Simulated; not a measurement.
Consider the substitution at a C–C bond: `BC(=C)C[SiH3]` + `OB(O)O` → `OB(O)OC[SiH3]` + `BC=C`.

Isolated molecules relaxed with PBE0-D4/def2-TZVP; ΔE leaves out vibrations. CBS: MP2 limit from def2 TZ/QZ plus the TZ coupled-cluster correction, frozen cores. This one scheme is used for every species. Functionals use def2-TZVPP. One conformer a species, not always the lowest.

Question: Is it downhill or uphill in electronic energy at CCSD(T)/CBS, and by how much? (An estimate is asked.)

Answer: Computed: Uphill: ΔE = +0.96 eV.

Question: What do these levels give: ωB97X-V, PBE, PBE0, HF/def2-TZVPP, SCS-MP2/def2-QZVPP, HF/CBS(def2)? (Estimate.)

Answer: Computed: ωB97X-V 0.88, PBE 0.90, PBE0 0.93, HF/def2-TZVPP 0.78, SCS-MP2/def2-QZVPP 0.97, HF/CBS(def2) 0.78 eV.

Largest T1 diagnostic among the species: 0.012.

From PBE to PBE0 (25 % exact exchange), in def2-TZVPP and without D4, ΔE moves by +0.03 eV. In def2-TZVPP, CCSD(T) changes the Hartree–Fock value by +0.16 eV (the triples alone add +0.02 eV) and MP2 changes it by +0.26 eV. The D4 term adds +0.07 eV with B3LYP and +0.04 eV with PBE0; it sums over pairs of atoms, weighted by their polarisabilities, and B3LYP, whose exchange is more repulsive, gets the larger term.

B3LYP here is the variant with VWN-RPA as its local correlation; programs differ in this.

Wall-clock times of runs on species here (7 to 14 atoms): PBE0-D4/def2-TZVPP single point (4 runs), 1.3 to 2.1 s each on 2 to 4 threads, plus one NVIDIA H100 GPU for one of the runs; PBE0-D4/def2-TZVP vibrational analysis (2 runs), 58 s to 3.2 min each on 2 to 4 threads. They ran on AMD EPYC 7R13 or Intel Xeon 6975P-C (where recorded). Some hosts and some GPUs were shared with other jobs. The program was a development build.
